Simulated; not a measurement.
Values are calculated unless marked as measured or tabulated.
Species: the francium ion Fr3+. Configuration: [Hg] 6p4. Code: a radial shooting solver on a logarithmic mesh with Libxc functionals. Model: scalar-relativistic Kohn-Sham, PBEsol, spin-polarised, spherical densities, finite nucleus; open shells are filled with parallel spins first (spin-orbit coupling, left out, can overturn this in heavy ions); Fermi nuclear charge, rms radius 5.6951 fm.

Local quantities along the radius. ELF = 1/(1 + alpha^2) is the electron localisation function; alpha = (tau - tau_W)/tau_unif compares the Pauli kinetic energy density with that of the uniform gas (summed over spins); 4 pi r^2 rho is in e/bohr. tau is taken from the large components.

r (bohr)     ELF    alpha  4 pi r^2 rho
0.0009236  1.000  0.02123         14.81
0.001262   0.999  0.02391         22.64
0.001738   0.999  0.02821         34.16
0.002374   0.999  0.03504         49.45
0.003243   0.998  0.04669         68.69
0.004431   0.995  0.06813         90.24
0.006102   0.987   0.1132         110.5
0.008336   0.956   0.2134         122.3
0.01139    0.827   0.4580         121.6
0.01568    0.501   0.9976         112.0
0.02142    0.335    1.410         111.0
0.02927    0.504   0.9922         133.5
0.04031    0.728   0.6106         164.2
0.05507    0.661   0.7164         160.1
0.07523    0.369    1.307         133.9
0.1028     0.507   0.9869         146.2
0.1415     0.707   0.6430         154.9
0.1934     0.379    1.279         105.8
0.2642     0.461    1.081         100.9
0.3638     0.716   0.6294         104.5
0.497      0.423    1.169         55.44
0.679      0.437    1.135         33.81
0.935      0.653   0.7291         24.73
1.277      0.403    1.216         11.90
1.745      0.513   0.9742         6.043
2.384      0.702   0.6521         2.629
3.283      0.372    1.300        0.4916
4.485      0.023    6.557       0.03115
6.128      0.000    91.90     0.0004376

On this mesh the ELF has minima near r = 0.021, 0.075, 0.23, 0.58, 1.5 bohr, which separate the shells, and maxima near 0.047 (0.74), 0.14 (0.71), 0.36 (0.72), 0.94 (0.65), 2.4 (0.70).

Run time: the calculation behind this took 0.44 s of wall time on one thread (processor not recorded).
